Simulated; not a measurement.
Gas-phase electronic energies from the program, PBE0-D4/def2-TZVP geometries. CCSD(T)/CBS is the MP2 limit (def2-TZVPP, def2-QZVPP) plus CCSD(T) − MP2 in def2-TZVPP, frozen cores. Functionals use def2-TZVPP. Scalar relativity is left out up to krypton. One conformer a species, not always the lowest.

Consider the redistribution: `BBC` + `C#[C][Zn][F]` → `C#CBBC` + `[F][ZnH]`.

`BBC`:

Cartesian coordinates in Å:
```
B -0.073 -1.358 0.872
B -0.238 -0.298 -0.367
C 0.171 1.211 -0.404
H 0.917 -2.021 1.024
H -0.953 -1.550 1.667
H -0.709 -0.748 -1.386
H 0.473 1.654 0.546
H 1.024 1.284 -1.094
H -0.611 1.827 -0.859
```

`C#[C][Zn][F]`:

```xyz
5

C     0.532   -1.507   -0.016
C     0.130   -0.368   -0.004
Zn   -0.484    1.373    0.014
F    -1.063    3.014    0.032
H     0.886   -2.512   -0.026
```

`C#CBBC`:

```xyz
11

C     2.512   -0.091   -1.627
C     1.753    0.318   -0.778
B     0.780    0.782    0.271
B    -0.396   -0.217    0.873
C    -1.857   -0.335    0.336
H     3.188   -0.440   -2.374
H     0.890    1.908    0.675
H    -0.119   -0.870    1.850
H    -2.481    0.205    1.065
H    -2.225   -1.364    0.356
H    -2.045    0.104   -0.644
```

`[F][ZnH]`:

Cartesian coordinates in Å:
```
F -0.456 -1.312 -0.925
Zn 0.022 0.064 0.045
H 0.434 1.248 0.880
```

CCSD(T)/CBS gives -18.8 kJ/mol.

Task: Another level gave -22.6 kJ/mol. Which?
A. revPBE-D4/def2-TZVPP
B. LC-ωPBE/def2-TZVPP
C. revPBE/def2-TZVPP
D. BHLYP/def2-TZVPP

Result: D. BHLYP -22.6, revPBE -30.5, revPBE-D4 -35.2, LC-ωPBE -16.7 kJ/mol.

Task: What do rigid-rotor, harmonic-oscillator terms from PBE0-D4/def2-TZVP frequencies (298.15 K, 1 bar) make of the CCSD(T)/CBS value? (Best estimate.)

Result: the program gave: ΔZPE = -1.8 kJ/mol, ΔH = -21.7 kJ/mol, ΔS = -3 J/(mol·K), ΔG = -20.8 kJ/mol.

Largest T1 diagnostic among the species: 0.018.

From PBE to PBE0 (25 % exact exchange), in def2-TZVPP and without D4, ΔE moves by +5.7 kJ/mol. Leaving LDA and LC-ωPBE aside and taking each functional with its dispersion term where it has one, the values, not all of them listed here, spread over 19.7 kJ/mol, from B97M-V to ωB97X-V. LDA lies −7.4 kJ/mol from PBE without D4.

CCSD(T)/CBS has its own doubt, a few kJ/mol, so smaller differences from it don't rank the levels.

Wall-clock times of runs on species here (3 to 11 atoms): revPBE-D4/def2-TZVPP single point (4 runs), 0.76 to 5.5 s each; LC-wPBE/def2-TZVPP single point (4 runs), 0.91 to 9.5 s each; wB97X-V/def2-TZVPP single point (4 runs), 2 to 20 s each; B97M-V/def2-TZVPP single point (4 runs), 2.1 to 19 s each; MP2/def2-QZVPP single point (2 runs), 12 to 75 s each; CCSD(T)/def2-TZVPP single point (2 runs), 21 s to 9.9 min each. They ran on 2 threads of various AMD EPYC, Arm Neoverse and Intel Xeon processors. The hosts were shared, so the times are rough. The program was a development build.
